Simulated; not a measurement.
`C#C[Si](F)(F)[GaH2]` + `[GeH3][TeH]` → `[GaH2][Te][GeH3]` + `C#C[SiH](F)F`  (cleavage of the Ga–Si bond)

Computed with an electronic-structure code on PBE0-D4/def2-TZVP structures; ΔE is electronic, products minus reactants. CCSD(T)/CBS adds triple-zeta CCSD(T) − MP2 to the extrapolated MP2 energy (def2 sets, frozen cores). Functionals use def2-TZVPP. Elements past krypton have def2 core potentials. For Ga, Ge, Te outer-core shells are correlated without core-valence functions, which leaves a few kJ/mol of doubt a bond. Scalar relativity is left out up to krypton.

```json
{"species": "`C#C[Si](F)(F)[GaH2]`", "PBE-D4 energy (Eh)": "-2491.51196"}
{"species": "`[GeH3][TeH]`", "PBE-D4 energy (Eh)": "-2347.11163"}
{"species": "`[GaH2][Te][GeH3]`", "PBE-D4 energy (Eh)": "-4272.30728"}
{"species": "`C#C[SiH](F)F`", "PBE-D4 energy (Eh)": "-566.35989"}
```

**Question.** Work out ΔE.

**Answer.** ΔE = (-4272.30728) + (-566.35989) − (-2491.51196) − (-2347.11163) = -0.04358 Eh = -114.4 kJ/mol. CCSD(T)/CBS gives -132.0 kJ/mol.

Largest T1 diagnostic among the species: 0.013.

From PBE to PBE0 (25 % exact exchange), in def2-TZVPP and without D4, ΔE moves by −6.5 kJ/mol. Leaving LDA and LC-ωPBE aside and taking each functional with its dispersion term where it has one, the values, not all of them listed here, spread over 20.5 kJ/mol, from PBE-QIDH to revPBE-D4. LDA lies −3.5 kJ/mol from PBE without D4.

Wall-clock times of runs on species here (6 to 9 atoms): revPBE-D4/def2-TZVPP single point (4 runs), 1.4 to 2 s each; CCSD(T)/def2-TZVPP single point (4 runs), 29 s to 2.8 min each. They ran on 2 to 4 threads of Arm Neoverse V2 or Intel Xeon Platinum 8488C (where recorded). Some hosts were shared, so the times are rough. The program was a development build.
